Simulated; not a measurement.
Reactions of H5PSSn, SMILES `[PH2][SnH2][SH]`.

Gas-phase electronic energies from the program, PBE0-D4/def2-TZVP geometries. CCSD(T)/CBS adds triple-zeta CCSD(T) − MP2 to the extrapolated MP2 energy (def2 sets, frozen cores). This one scheme is used for every species. Double bonds are as drawn, so ΔE can hold a change between cis and trans. Elements past krypton have def2 core potentials. For Ga, Sn outer-core shells are correlated without core-valence functions, which leaves a few kJ/mol of doubt a bond. Scalar relativity is left out up to krypton. One conformer a species, not always the lowest. Close contacts that the SMILES don't draw, and that count in the energies: Al···F 2.02 Å in `FC[SiH2][AlH][Cl]`.

```json
{"reaction": "`[PH2][SnH2][SH]` + `C[SiH2]/N=C/F` → `F/C=N/P` + `C[SiH2][SnH2][SH]`", "HF/CBS(def2) (kcal/mol)": "23.5"}
{"reaction": "`[PH2][SnH2][SH]` + `O[SiH2]S` → `O[SiH](P)S` + `[SH][SnH3]`", "HF/CBS(def2) (kcal/mol)": "5.6"}
{"reaction": "`[PH2][SnH2][SH]` + H₂S → `PS` + `[SH][SnH3]`", "HF/CBS(def2) (kcal/mol)": "6.6"}
{"reaction": "`[PH2][SnH2][SH]` + H₂O → `[OH][SnH2][SH]` + PH₃", "HF/CBS(def2) (kcal/mol)": "0.2"}
{"reaction": "`[PH2][SnH2][SH]` + `[PH2][GaH2]` → `P[PH][GaH2]` + `[SH][SnH3]`", "HF/CBS(def2) (kcal/mol)": "14.0"}
{"reaction": "`[PH2][SnH2][SH]` + `CO[SiH2]OC` → `C[O][SnH2][SH]` + `CO[SiH2]P`", "HF/CBS(def2) (kcal/mol)": "30.3"}
{"reaction": "`[PH2][SnH2][SH]` + `FC[SiH2][AlH][Cl]` → `P[SiH2][AlH][Cl]` + `F[CH2][SnH2][SH]`", "HF/CBS(def2) (kcal/mol)": "10.9"}
```

Q: Give the CCSD(T)/CBS values in the same order. (Estimate.)

A: Computed: 22.2, 5.1, 9.7, 4.0, 9.2, 26.8, 12.0 kcal/mol.

Largest T1 diagnostic: 0.014, for `P[PH][GaH2]`.

Wall-clock times of runs on species here (3 to 13 atoms): PBE0-D4/def2-TZVP relaxation (20 runs), 0.6 to 75 s each on 2 to 4 threads, plus one NVIDIA H100 GPU for one of the runs; PBE0-D4/def2-TZVP vibrational analysis (16 runs), 0.8 s to 3.4 min each on 2 to 4 threads. They ran on various AMD EPYC, Arm Neoverse and Intel Xeon processors (where recorded). Some hosts and some GPUs were shared with other jobs. The program was a development build.
